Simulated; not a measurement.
Md3+, 98 electrons, occupied as [Rn] 5f12.

Calculated with a radial shooting solver on a logarithmic mesh with Libxc functionals: Dirac Kohn-Sham, exchange-only LDA, spin-unpolarised, spherical densities, finite nucleus; open shells fill j = l - 1/2 first; Fermi nuclear charge, rms radius 5.89 fm (estimated from 0.836 A^(1/3) + 0.57 fm).

Energy parts (hartree):
| part | energy |
|---|---|
| total | -35781.3439 |
| kinetic | 46377.6157 |
| electron-nucleus | -94683.2630 |
| Hartree | 13066.9531 |
| exchange | -542.6497 |

Orbitals (lengths in bohr, moments of r in powers of bohr; <r^-3> diverges for s and p1/2):
orbital	occ.	eigenvalue (hartree)	<r^-3>	small-component weight
1s1/2	2	-5353.926	-	1.59e-01
2s1/2	2	-1038.170	-	3.82e-02
2p1/2	2	-1006.389	-	3.85e-02
2p3/2	4	-780.3208	49850	3.11e-02
3s1/2	2	-270.3106	-	1.33e-02
3p1/2	2	-255.3274	-	1.33e-02
3p3/2	4	-201.9878	12890	1.11e-02
3d3/2	4	-178.2852	2317	1.10e-02
3d5/2	6	-168.1091	1678	1.05e-02
4s1/2	2	-73.11680	-	5.00e-03
4p1/2	2	-66.08660	-	4.91e-03
4p3/2	4	-51.53357	3578	4.06e-03
4d3/2	4	-40.40272	616.6	3.85e-03
4d5/2	6	-37.83361	432.7	3.65e-03
4f5/2	6	-23.15041	112.8	3.31e-03
4f7/2	8	-22.43230	104.2	3.23e-03
5s1/2	2	-17.66685	-	1.76e-03
5p1/2	2	-14.72806	-	1.66e-03
5p3/2	4	-10.89969	934.7	1.33e-03
5d3/2	4	-6.59126	138.7	1.11e-03
5d5/2	6	-6.02644	95.21	1.04e-03
6s1/2	2	-3.29646	-	4.30e-04
6p1/2	2	-2.40365	-	3.49e-04
6p3/2	4	-1.79218	138.9	2.43e-04
5f5/2	6	-1.29168	13.78	5.77e-04
5f7/2	6	-1.20843	12.29	5.47e-04

The highest occupied level is 5f7/2 at -32.883 eV. The density falls to 0.001 e/bohr^3 at r = 3.31 bohr. For comparison, the ionisation energy in NIST's Atomic Spectra Database is 40.0 eV (semi-empirical). In exact Kohn-Sham theory the highest level is minus the ionisation energy, but local and semilocal functionals leave it too shallow, through self-interaction and a potential that decays too fast; potentials with the right tail come closer.

Beside tabulated values, note that spin-unpolarised runs miss the spin-polarisation part of the exchange energy of open shells.

Cost: the run behind this needed 0.14 s on one thread (processor not recorded).
